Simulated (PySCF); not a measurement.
C$_{4}$H$_{7}$O$_{2}$ (SMILES [CH2]COC(C)=O), doublet, at a GFN2-xTB geometry; B3LYP/3-21G in PySCF.

Starting point, a job that works:

PySCF was given this input:
```python
from pyscf import gto, scf, dft

mol = gto.Mole()
mol.atom = '''
    C     2.038085   -0.023744    0.449771
    C     1.369042    0.212424   -0.832099
    O    -0.001766   -0.274019   -0.869010
    C    -0.761791    0.019575    0.182374
    C    -2.169470   -0.486438   -0.008468
    O    -0.369420    0.615702    1.151313
    H     2.451681    0.785412    1.013863
    H     2.013971   -1.004136    0.884659
    H     1.831356   -0.348166   -1.656513
    H     1.353807    1.277712   -1.082525
    H    -2.177852   -1.319866   -0.703582
    H    -2.774316    0.321527   -0.416013
    H    -2.584359   -0.776855    0.952229
'''
mol.basis = '3-21g'
mol.charge = 0
mol.spin = 1
mol.verbose = 4
mol.build()

mf = dft.UKS(mol)
mf.xc = 'b3lyp'
mf.kernel()
mf.analyze()
```

It converges to -305.33475 Eh.

Edit:
```diff
 mol.atom = '''
-    C     2.038085   -0.023744    0.449771
-    C     1.369042    0.212424   -0.832099
-    O    -0.001766   -0.274019   -0.869010
-    C    -0.761791    0.019575    0.182374
-    C    -2.169470   -0.486438   -0.008468
-    O    -0.369420    0.615702    1.151313
-    H     2.451681    0.785412    1.013863
-    H     2.013971   -1.004136    0.884659
-    H     1.831356   -0.348166   -1.656513
-    H     1.353807    1.277712   -1.082525
-    H    -2.177852   -1.319866   -0.703582
-    H    -2.774316    0.321527   -0.416013
-    H    -2.584359   -0.776855    0.952229
+C     2.03808546   -0.02374396    0.44977087
+C     1.36904168    0.21242418   -0.83209906
+O    -0.00176593   -0.27401931   -0.86901034
+C    -0.76179058    0.01957514    0.18237362
+C    -2.16946993   -0.48643755   -0.00846824
+C    -2.16946993   -0.48643755   -0.00846824
+O    -0.36942001    0.61570237    1.15131265
+H     2.45168114    0.78541232    1.01386328
+H     2.01397120   -1.00413598    0.88465910
+H     1.83135593   -0.34816588   -1.65651272
+H     1.35380727    1.27771201   -1.08252519
+H    -2.17785247   -1.31986617   -0.70358173
+H    -2.77431590    0.32152721   -0.41601349
+H    -2.58435942   -0.77685491    0.95222934
 '''
```

Task: Predict the outcome of the edited job.

Result: The line of atom 5 was pasted twice. The program stops before any SCF cycle: `RuntimeError: Ill geometry`.

Edit:
```diff
 mol.atom = '''
-    C     2.038085   -0.023744    0.449771
-    C     1.369042    0.212424   -0.832099
-    O    -0.001766   -0.274019   -0.869010
-    C    -0.761791    0.019575    0.182374
-    C    -2.169470   -0.486438   -0.008468
-    O    -0.369420    0.615702    1.151313
-    H     2.451681    0.785412    1.013863
-    H     2.013971   -1.004136    0.884659
-    H     1.831356   -0.348166   -1.656513
-    H     1.353807    1.277712   -1.082525
-    H    -2.177852   -1.319866   -0.703582
-    H    -2.774316    0.321527   -0.416013
-    H    -2.584359   -0.776855    0.952229
+C     2.03808546   -0.02374396    0.44977087
+C     1.36904168    0.21242418   -0.83209906
+O    -0.00176593   -0.27401931   -0.86901034
+C    -0.76179058    0.01957514    0.18237362
+C    -2,16946993   -0.48643755   -0.00846824
+O    -0.36942001    0.61570237    1.15131265
+H     2.45168114    0.78541232    1.01386328
+H     2.01397120   -1.00413598    0.88465910
+H     1.83135593   -0.34816588   -1.65651272
+H     1.35380727    1.27771201   -1.08252519
+H    -2.17785247   -1.31986617   -0.70358173
+H    -2.77431590    0.32152721   -0.41601349
+H    -2.58435942   -0.77685491    0.95222934
 '''
```

Task: What happens when this is run?

Result: A coordinate of atom 5 has a decimal comma. PySCF reads the comma as a separator and, without complaint, places that carbon at (-2, 16946993, -0.486) Å, far from the rest of the molecule. The run on this torn-apart structure doesn't converge in 50 cycles: `SCF not converged.`
